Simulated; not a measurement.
MoCp(NO)2H (C₅H₆MoN₂O₂). Total charge 0; singlet. Geometry PBE0-D4/def2-SVP, basis def2-TZVP.

| run | HOMO (eV) | LUMO (eV) |
| --- | --- | --- |
| A | -7.65 | -1.67 |
| B | -5.46 | -3.51 |
| C | -5.28 | -3.55 |
| D | -6.38 | -2.71 |
| E | -5.15 | -3.43 |

In the def2 sets Mo takes a core potential; there is no spin–orbit coupling.

Question: The runs used BLYP, CAM-B3LYP, PBE, PBE0, r2SCAN. Estimate which is which.

Answer: A CAM-B3LYP (range-separated); B r2SCAN (0 % exact exchange); C PBE (0 % exact exchange); D PBE0 (25 % exact exchange); E BLYP (0 % exact exchange). Exact exchange lowers occupied and raises empty levels; among semilocal functionals meta-GGAs tend to open the gap a little, and such runs are hard to tell apart. The gap grows from 1.71 eV (BLYP) to 5.98 eV (CAM-B3LYP).

Time and hardware: 5 timed runs behind this (inputs of 16 atoms) took 7 to 18 s of wall time each (median 13 s), on 4 threads of Arm Neoverse V2. The hosts were shared, so the times are rough. The program was a development build.
